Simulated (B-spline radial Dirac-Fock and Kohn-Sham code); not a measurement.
**X-ray lines that fill the 1s vacancy in Ac³⁺**

System: actinium as Ac³⁺, [Xe] 4f14 5d10 6s2 6p6.

These are calculated numbers from a radial B-spline solver; the model is independent-particle radiative and Coulomb Auger rates from relativistic LDA hole-state orbitals, with Dirac-Fock energies.

```
 line  multipole  energy (eV)  width (meV)  share (%)
 K-L1         M1      86899.4         71.2     0.0896
  Kα2         E1      87669.6        23600       29.7
  Kα1         E1      90881.4        38400       48.3
 K-M1         M1     101742.4         22.7     0.0286
  Kβ3         E1     102089.0         4330       5.44
  Kβ1         E1     102829.2         8510       10.7
Kβ5''         E2     103380.1          143      0.180
 Kβ5'         E2     103530.6          167      0.210
Kβ2''         E1     105630.6         1070       1.34
 Kβ2'         E1     105821.8         2160       2.72
 K-N4         E2     106071.0         40.9     0.0515
 K-N5         E2     106106.4         47.7     0.0600
 K-O2         E1     106533.7          246      0.309
 K-O3         E1     106576.2          494      0.621
 K-P2         E1     106731.2         45.2     0.0569
 K-P3         E1     106738.6         89.1      0.112
```

The listed lines hold 100.0 % of the radiative rate. The radiative width is 79.5 eV in the length form and 81.3 eV in the velocity form; the two differ because the transition energies are not eigenvalue differences of the potential that gave the orbitals. Kα2/Kα1 is 0.614 and Kβ/Kα is 0.280.
